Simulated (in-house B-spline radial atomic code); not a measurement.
Spin-orbit splittings of orbital energies (j = l + 1/2 less j = l - 1/2) and ratios of mean radii (lower j over upper j) along the 97-electron series, configuration [Rn] 5f11. Computed with a B-spline radial code for spherical atoms: Dirac-Hartree-Fock, average of the configuration, finite nuclei.

For ions that NIST doesn't list, the configuration is carried over from the isoelectronic series.

```json
{"ion": "Es2+", "Z": "99", "splitting of 4f (eV)": "17.626", "radius ratio of 4f": "0.98331", "splitting of 5d (eV)": "14.008", "radius ratio of 5d": "0.96424", "splitting of 6p (eV)": "15.402", "radius ratio of 6p": "0.84528"}
{"ion": "Fm3+", "Z": "100", "splitting of 4f (eV)": "18.698", "radius ratio of 4f": "0.98303", "splitting of 5d (eV)": "14.957", "radius ratio of 5d": "0.96393", "splitting of 6p (eV)": "17.335", "radius ratio of 6p": "0.85132"}
{"ion": "Md4+", "Z": "101", "splitting of 4f (eV)": "19.821", "radius ratio of 4f": "0.98274", "splitting of 5d (eV)": "15.986", "radius ratio of 5d": "0.96368", "splitting of 6p (eV)": "19.53", "radius ratio of 6p": "0.85583"}
{"ion": "No5+", "Z": "102", "splitting of 4f (eV)": "20.996", "radius ratio of 4f": "0.98244", "splitting of 5d (eV)": "17.087", "radius ratio of 5d": "0.96347", "splitting of 6p (eV)": "21.964", "radius ratio of 6p": "0.85908"}
{"ion": "Lr6+", "Z": "103", "splitting of 4f (eV)": "22.222", "radius ratio of 4f": "0.98214", "splitting of 5d (eV)": "18.259", "radius ratio of 5d": "0.96327", "splitting of 6p (eV)": "24.63", "radius ratio of 6p": "0.86135"}
{"ion": "Rf7+", "Z": "104", "splitting of 4f (eV)": "23.501", "radius ratio of 4f": "0.98184", "splitting of 5d (eV)": "19.501", "radius ratio of 5d": "0.96307", "splitting of 6p (eV)": "27.53", "radius ratio of 6p": "0.86285"}
{"ion": "Db8+", "Z": "105", "splitting of 4f (eV)": "?", "radius ratio of 4f": "?", "splitting of 5d (eV)": "?", "radius ratio of 5d": "?", "splitting of 6p (eV)": "?", "radius ratio of 6p": "?"}
{"ion": "Sg9+", "Z": "106", "splitting of 4f (eV)": "?", "radius ratio of 4f": "?", "splitting of 5d (eV)": "?", "radius ratio of 5d": "?", "splitting of 6p (eV)": "?", "radius ratio of 6p": "?"}
{"ion": "Bh10+", "Z": "107", "splitting of 4f (eV)": "?", "radius ratio of 4f": "?", "splitting of 5d (eV)": "?", "radius ratio of 5d": "?", "splitting of 6p (eV)": "?", "radius ratio of 6p": "?"}
{"ion": "Hs11+", "Z": "108", "splitting of 4f (eV)": "29.179", "radius ratio of 4f": "0.98057", "splitting of 5d (eV)": "25.194", "radius ratio of 5d": "0.96218", "splitting of 6p (eV)": "41.626", "radius ratio of 6p": "0.86378"}
{"ion": "Mt12+", "Z": "109", "splitting of 4f (eV)": "30.746", "radius ratio of 4f": "0.98025", "splitting of 5d (eV)": "26.806", "radius ratio of 5d": "0.96192", "splitting of 6p (eV)": "45.832", "radius ratio of 6p": "0.86313"}
{"ion": "Ds13+", "Z": "110", "splitting of 4f (eV)": "32.375", "radius ratio of 4f": "0.97991", "splitting of 5d (eV)": "28.496", "radius ratio of 5d": "0.96164", "splitting of 6p (eV)": "50.341", "radius ratio of 6p": "0.86222"}
{"ion": "Rg14+", "Z": "111", "splitting of 4f (eV)": "34.068", "radius ratio of 4f": "0.97958", "splitting of 5d (eV)": "30.267", "radius ratio of 5d": "0.96135", "splitting of 6p (eV)": "55.174", "radius ratio of 6p": "0.86106"}
```

Q: Fill in the row of Db8+.

A: splitting of 4f (eV): 24.835; radius ratio of 4f: 0.98153; splitting of 5d (eV): 20.814; radius ratio of 5d: 0.96287; splitting of 6p (eV): 30.67; radius ratio of 6p: 0.86375.

Q: Fill in the row of Sg9+.

A: splitting of 4f (eV): 26.225; radius ratio of 4f: 0.98121; splitting of 5d (eV): 22.2; radius ratio of 5d: 0.96265; splitting of 6p (eV): 34.058; radius ratio of 6p: 0.86415.

Q: Fill in the row of Bh10+.

A: splitting of 4f (eV): 27.673; radius ratio of 4f: 0.9809; splitting of 5d (eV): 23.659; radius ratio of 5d: 0.96242; splitting of 6p (eV): 37.705; radius ratio of 6p: 0.86414.

Q: With what power of Z does the column «splitting of 4f (eV)» change over this range?

A: A fit of the logarithm of its size against log Z from Z = 99 to 111 has slope 5.76. An unscreened hydrogenic electron would give 4 at low Z; screening makes the apparent power larger near the neutral end, and relativity raises it again at high Z.

Cost: 13 timed runs behind this took 1.4 to 2.2 s of wall time each (median 1.7 s), on one thread (processor not recorded).
